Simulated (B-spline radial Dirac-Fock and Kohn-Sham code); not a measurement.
## Form factor and incoherent scattering function of Pa⁷⁵⁺

System: Pa⁷⁵⁺ in the configuration [Ne] 3s2 3p4.

Model: Dirac-Fock densities. Program: a radial atomic solver. f₀ is the Fourier transform of the spherical electron density, S the Waller-Hartree incoherent function, and s = sin θ/λ. The electron scattering factor follows from the Mott-Bethe formula f_e = 0.023934 Å⁻¹·(Z − f₀)/s².

| s (Å⁻¹) | f₀ | S | f_e (Å) |
| --- | --- | --- | --- |
| 0 | 16.000 | 0.000 | – |
| 0.05 | 15.997 | 0.004 | 718.049 |
| 0.1 | 15.988 | 0.015 | 179.534 |
| 0.15 | 15.972 | 0.033 | 79.809 |
| 0.2 | 15.951 | 0.059 | 44.906 |
| 0.25 | 15.924 | 0.092 | 28.750 |
| 0.3 | 15.890 | 0.132 | 19.974 |
| 0.35 | 15.851 | 0.178 | 14.683 |
| 0.4 | 15.806 | 0.232 | 11.248 |
| 0.45 | 15.755 | 0.293 | 8.893 |
| 0.5 | 15.698 | 0.359 | 7.209 |
| 0.6 | 15.569 | 0.511 | 5.015 |
| 0.7 | 15.418 | 0.687 | 3.692 |
| 0.8 | 15.247 | 0.883 | 2.833 |
| 0.9 | 15.058 | 1.099 | 2.244 |
| 1 | 14.851 | 1.330 | 1.823 |
| 1.1 | 14.628 | 1.577 | 1.511 |
| 1.2 | 14.391 | 1.835 | 1.273 |
| 1.4 | 13.880 | 2.377 | 0.942 |
| 1.6 | 13.333 | 2.938 | 0.726 |
| 1.8 | 12.760 | 3.504 | 0.578 |
| 2 | 12.177 | 4.062 | 0.472 |
| 2.5 | 10.739 | 5.360 | 0.307 |
| 3 | 9.436 | 6.474 | 0.217 |
| 3.5 | 8.337 | 7.404 | 0.162 |
| 4 | 7.455 | 8.182 | 0.125 |
| 5 | 6.207 | 9.430 | 0.081 |
| 6 | 5.344 | 10.433 | 0.057 |

f₀ starts at the number of electrons, 16, and has fallen to half at s ≈ 3.69 Å⁻¹. The sum of ⟨r²⟩ over the electrons is 0.1665 bohr². For an ion f_e diverges as s goes to zero, because of the net charge.

Values without a named source are computed, but for edge energies of neutral atoms, which are taken from tables.
